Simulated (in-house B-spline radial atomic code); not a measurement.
Orbital energies and mean radii along the 48-electron series, configuration 1s2 2s2 2p6 3s2 3p6 3d10 4s2 4p6 4d10 4f5/2(2). The effective charge is n√(-2ε), a non-relativistic measure. Computed with a B-spline radial code for spherical atoms: Dirac-Hartree-Fock, jj configuration that fills j = l - 1/2 first, finite nuclei.

For ions that NIST doesn't list, the configuration is carried over from the isoelectronic series.

```tsv
ion	Z	energy of 4d3/2 (Eh)	mean radius of 4d3/2 (bohr)	energy of 3d3/2 (Eh)	mean radius of 3d3/2 (bohr)	effective charge of 4d3/2
Cf50+	98	-114.36	0.28894	-253.58	0.12315	60.495
Es51+	99	-118.38	0.28457	-261.44	0.12151	61.547
Fm52+	100	?	?	?	?	?
Md53+	101	-126.61	0.27617	-277.53	0.11834	63.652
No54+	102	-130.83	0.27214	-285.77	0.1168	64.705
Lr55+	103	-135.13	0.26822	-294.13	0.1153	65.758
Rf56+	104	-139.49	0.26441	-302.62	0.11384	66.812
Db57+	105	-143.93	0.26069	-311.24	0.1124	67.866
Sg58+	106	-148.44	0.25707	-319.99	0.111	68.92
Bh59+	107	-153.02	0.25353	-328.87	0.10962	69.976
Hs60+	108	-157.67	0.25009	-337.88	0.10828	71.031
Mt61+	109	-162.39	0.24673	-347.01	0.10696	72.087
Ds62+	110	-167.19	0.24345	-356.28	0.10567	73.144
Rg63+	111	-172.06	0.24025	-365.67	0.1044	74.201
Cn64+	112	?	?	?	?	?
Fl66+	114	-187.1	0.23108	-394.65	0.10076	77.377
Mc67+	115	-192.26	0.22817	-404.57	0.099587	78.437
Lv68+	116	-197.5	0.22532	-414.62	0.09844	79.498
Ts69+	117	?	?	?	?	?
Og70+	118	-208.19	0.2198	-435.13	0.096211	81.621
```

Question: Fill in the row of Fm52+.

Answer: energy of 4d3/2 (Eh): -122.46; mean radius of 4d3/2 (bohr): 0.28031; energy of 3d3/2 (Eh): -269.42; mean radius of 3d3/2 (bohr): 0.1199; effective charge of 4d3/2: 62.599.

Question: Fill in the row of Cn64+.

Answer: energy of 4d3/2 (Eh): -177; mean radius of 4d3/2 (bohr): 0.23712; energy of 3d3/2 (Eh): -375.2; mean radius of 3d3/2 (bohr): 0.10316; effective charge of 4d3/2: 75.259.

Question: Fill in the row of Ts69+.

Answer: energy of 4d3/2 (Eh): -202.8; mean radius of 4d3/2 (bohr): 0.22253; energy of 3d3/2 (Eh): -424.81; mean radius of 3d3/2 (bohr): 0.097315; effective charge of 4d3/2: 80.559.

Question: How does the screening of 4d3/2 change?

Answer: Z less the effective charge goes from 37.51 at Z = 98 to 36.38 at Z = 118.

Time and hardware: 20 timed runs behind this took 0.42 to 0.69 s of wall time each (median 0.62 s), on one thread (processor not recorded).
